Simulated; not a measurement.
C6H5CuO (SMILES [O+]#[C-]->[Cu+].c1cc[cH-]c1), singlet, geometry from GFN2-xTB (such geometries of metal compounds can be far from the true shape); the program with B3LYP/pcseg-1.

Here is a job for the program.
Input:
```yaml
crystal:
  periodic: [false, false, false]
  atoms:
    - {symbol: Cu, position_ang: [0.18570993, 0.08131519, 0.31045826]}
    - {symbol: C, position_ang: [-1.69158748, -0.52365510, -0.52738324]}
    - {symbol: C, position_ang: [-0.70150524, -1.47033567, -0.87167620]}
    - {symbol: C, position_ang: [0.28648960, -0.81046375, -1.63550854]}
    - {symbol: C, position_ang: [-0.09297826, 0.54404009, -1.76328993]}
    - {symbol: C, position_ang: [-1.31549713, 0.72129759, -1.07843083]}
    - {symbol: H, position_ang: [-2.61114127, -0.73229888, -0.00827553]}
    - {symbol: H, position_ang: [-0.73605161, -2.52519129, -0.66032254]}
    - {symbol: H, position_ang: [1.13508477, -1.27547793, -2.10692370]}
    - {symbol: H, position_ang: [0.41642099, 1.28977982, -2.34892538]}
    - {symbol: H, position_ang: [-1.89887404, 1.62548294, -1.05188948]}
    - {symbol: O, position_ang: [1.63071372, 0.71402643, 2.72612537]}
    - {symbol: C, position_ang: [1.05895574, 0.46367574, 1.77029609]}
basis:
  gaussian:
    orbitals: pcseg-1.json
hamiltonian:
  xc: b3lyp
scf: {lower_state_search: light}
```
The basis file holds pcseg-1 in the JSON format of the Basis Set Exchange.

It wrote (shortened):

```
Functional definition: B3LYP
1827 factors; their error is unknown
mean field evaluation 1: about -52973.4707 eV, gradient 7.1e1 eV
mean field evaluation 2: about -52925.6574 eV, gradient 1.6e2 eV
mean field evaluation 4: about -52984.4457 eV, gradient 3.8e1 eV
mean field evaluation 8: about -52986.3245 eV, gradient 1.4e-1 eV
mean field evaluation 16: about -52986.4454 eV, gradient 5.6e-4 eV
mean field -52986.44537550 eV, -1947.2159520470 hartree, gradient 4.6e-5 eV, S^2 0.000000; 0 other end points of the search recorded, 0 dependent functions left out
reference -52986.44565208 eV, -1947.2159622110 hartree; 39, 39 occupied and 115, 115 virtual orbitals, 1827 factors
Total energy: -52986.44565208 eV, -1947.2159622110 hartree
```
